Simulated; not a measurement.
Cl$_{2}$F$_{2}$H$_{2}$Si$_{2}$, SMILES `F[Si](F)(Cl)[SiH2]Cl`. Total charge 0; spin multiplicity 1.

```json
{"atom": "F1", "x (Å)": "0.2407", "y (Å)": "-1.4694", "z (Å)": "-1.6951"}
{"atom": "Si2", "x (Å)": "0.6230", "y (Å)": "-0.1262", "z (Å)": "-0.9505"}
{"atom": "F3", "x (Å)": "0.4883", "y (Å)": "1.0408", "z (Å)": "-2.0142"}
{"atom": "Cl4", "x (Å)": "2.5658", "y (Å)": "-0.2476", "z (Å)": "-0.3821"}
{"atom": "Si5", "x (Å)": "-0.7874", "y (Å)": "0.2592", "z (Å)": "0.8720"}
{"atom": "Cl6", "x (Å)": "-0.4888", "y (Å)": "-1.2683", "z (Å)": "2.2083"}
{"atom": "H7", "x (Å)": "-2.2070", "y (Å)": "0.2649", "z (Å)": "0.4466"}
{"atom": "H8", "x (Å)": "-0.4346", "y (Å)": "1.5466", "z (Å)": "1.5150"}
```

Problem. List the harmonic frequencies (cm⁻¹, unscaled) at PBE0-D4/def2-TZVP. (Best estimate.)

Solution. Computed: 30, 70, 120, 176, 238, 265, 300, 439, 485, 552, 617, 684, 805, 891, 932, 956, 2240, 2254.

Problem. Is this a minimum?

Solution. Yes, all 18 modes are real.

Problem. Give the ideal-gas thermochemistry at 298.15 K and 1 bar (rigid rotor, harmonic oscillator; point group C1, symmetry number 1).

Solution. Zero-point energy 72.1 kJ/mol; H(298) − E = 96.6 kJ/mol; entropy 396.3 J/(mol·K), of which translation 172.7, rotation 124.3, vibration 99.3; G(298) − E = -21.6 kJ/mol. Modes under 100 cm⁻¹ are hindered rotations or soft bends, so the harmonic entropy is rough.

Problem. And at 400, 500, 600, 800 and 1000 K?

Solution. 
```json
{"T (K)": "400", "H − E (kJ/mol)": "109.6", "S (J/mol/K)": "433.7", "G − E (kJ/mol)": "-63.9"}
{"T (K)": "500", "H − E (kJ/mol)": "123.6", "S (J/mol/K)": "464.9", "G − E (kJ/mol)": "-108.9"}
{"T (K)": "600", "H − E (kJ/mol)": "138.4", "S (J/mol/K)": "491.9", "G − E (kJ/mol)": "-156.7"}
{"T (K)": "800", "H − E (kJ/mol)": "169.7", "S (J/mol/K)": "536.8", "G − E (kJ/mol)": "-259.8"}
{"T (K)": "1000", "H − E (kJ/mol)": "202.5", "S (J/mol/K)": "573.4", "G − E (kJ/mol)": "-370.9"}
```

Wall times of runs on this molecule (8 atoms): PBE0-D4/def2-TZVP relaxation, 44 s; PBE0-D4/def2-TZVP vibrational analysis, 2.3 min. They ran on 4 threads of Arm Neoverse V2. The hosts were shared, so the times are rough. The program was a development build.
